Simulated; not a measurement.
AlMe3 (C₃H₉Al): single points at one geometry.

```yaml
crystal:
  periodic: [false, false, false]
  atoms:
    - {symbol: Al, position_ang: [-0.000240, 0.000528, -0.009317]}
    - {symbol: C, position_ang: [1.966140, -0.020428, -0.015352]}
    - {symbol: C, position_ang: [-0.966106, 1.713388, -0.005283]}
    - {symbol: C, position_ang: [-1.000334, -1.692530, 0.011747]}
    - {symbol: H, position_ang: [2.399633, -1.033180, -0.060787]}
    - {symbol: H, position_ang: [2.366389, 0.470094, 0.891464]}
    - {symbol: H, position_ang: [2.368840, 0.554633, -0.869232]}
    - {symbol: H, position_ang: [-1.573065, 1.818261, 0.913316]}
    - {symbol: H, position_ang: [-1.682419, 1.769452, -0.845358]}
    - {symbol: H, position_ang: [-0.308104, 2.595837, -0.067874]}
    - {symbol: H, position_ang: [-2.094982, -1.564031, -0.016656]}
    - {symbol: H, position_ang: [-0.759146, -2.279685, 0.917340]}
    - {symbol: H, position_ang: [-0.716608, -2.332358, -0.843998]}
basis:
  gaussian: {orbitals: def2-SVP, initial_orbitals: start.molden}
hamiltonian: {xc: pbe, dispersion: d4}
scf: {omitted_lower_state_checks: [starts]}
output: {orbitals: {seedname: orbitals}}
```

The file start.molden holds the orbitals of an earlier run on this structure, at another level or in another basis.

```sh
$ dft run in.yaml --threads 2 --pin off --events-out ev --progress --plain --max-ram 4352MiB
```

Shortened log:

```
Functional definition: PBE
1189 factors; their error is unknown
mean field evaluation 1: about -9842.0442 eV, gradient 7.2e0 eV
mean field evaluation 2: about -9842.1963 eV, gradient 1.1e-1 eV
mean field evaluation 4: about -9842.1500 eV, gradient 1.2e-4 eV
mean field -9842.14995892 eV, -361.6923397416 hartree, gradient 1.1e-5 eV, S^2 0.000000; 0 other end points of the search recorded, 0 dependent functions left out
reference -9842.14999733 eV, -361.6923411531 hartree; 20, 20 occupied and 85, 85 virtual orbitals, 1189 factors
Total energy: -9842.35049661 eV, -361.6997093657 hartree
Checks for a lower state left out: starts
```

Run time 1.5 s (2 threads of Intel Xeon Platinum 8375C on a shared host).

The first input with `gaussian: {orbitals: def2-TZVP, initial_orbitals: start.molden}`, `hamiltonian: {xc: pbe}`, `correlation: {method: rpa}` and without the key `output` (abridged; 4.6 s):

```
Functional definition: PBE
mean field -9848.19092857 eV, -361.9143412815 hartree, gradient 8.9e-7 eV, S^2 0.000000
8 core orbitals not correlated: weight in the atoms' cores, before any rotation towards them, 1.000 or more for the frozen orbitals, at most 0.000 for the correlated occupied ones
Total energy: -9845.92189421 eV, -361.8309558065 hartree
Checks for a lower state left out: starts
```

As the first input, with `gaussian: {orbitals: def2-TZVP, initial_orbitals: start.molden}`, `hamiltonian: {xc: pbe0, dispersion: d4}` (abridged; 3.8 s):

```
Functional definition: PBE0
mean field -9849.54373093 eV, -361.9640558513 hartree, gradient 2.0e-5 eV, S^2 0.000000
Total energy: -9849.71468459 eV, -361.9703382821 hartree
Checks for a lower state left out: starts
```

Geometry: B3LYP-D4/def2-SVP.

Correlated methods freeze 8 core orbitals.
